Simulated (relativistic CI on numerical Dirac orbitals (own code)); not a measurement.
**Slater and spin-orbit integrals, Rn XXVII**

These numbers are calculated, not measured: Dirac-Coulomb-Breit CI, orbitals from a KLI potential per configuration, model QED, unscaled Slater integrals (own radial code, finite nucleus).

Slater integrals F^k, G^k are unscaled and averaged over j, outside the closed core [Kr]; ζ comes from projecting the Hamiltonian with its Breit term on Σ l·s of the shell.

- 4d¹⁰4f¹³5s: ζ(4f) = 16519, G^3(4f,5s) = 40891 cm⁻¹; <r>(4f) = 0.3836, <r^2>(4f) = 0.1708, <r>(5s) = 0.6885, <r^2>(5s) = 0.5279 (bohr units).
- 4d¹⁰4f¹²5s²: F^2(4f,4f) = 271540, F^4(4f,4f) = 175790, F^6(4f,4f) = 128150, ζ(4f) = 16867 cm⁻¹; <r>(4f) = 0.3802, <r^2>(4f) = 0.1677 (bohr units).
- 4d¹⁰4f¹³5p: ζ(4f) = 16572, F^2(4f,5p) = 109360, G^2(4f,5p) = 34910, G^4(4f,5p) = 32399, ζ(5p) = 252650 cm⁻¹; <r>(4f) = 0.3833, <r^2>(4f) = 0.1706, <r>(5p) = 0.7392, <r^2>(5p) = 0.6108 (bohr units).

Averages of the first 10 configurations, taken without configuration mixing, which lowers the lowest level and can move excited configurations by several eV; other configurations of the list can lie among them:

```tsv
Configuration	Parity	States	Average energy above the lowest level (eV)
4d¹⁰4f¹⁴	even	1	0.2
4d¹⁰4f¹³5s	odd	28	88.7
4d¹⁰4f¹²5s²	even	91	187.6
4d¹⁰4f¹³5p	even	84	176.7
4d¹⁰4f¹²5s5p	odd	1092	272.6
4d¹⁰4f¹²5p²	even	1365	363.9
4d¹⁰4f¹²5s5d	even	1820	385.7
4d¹⁰4f¹³5d	odd	140	286.9
4d¹⁰4f¹²5p5d	odd	5460	474.4
4d⁹4f¹³5s²	odd	140	506.7
```

The calculation behind this took 2 s on one thread (processor not recorded).
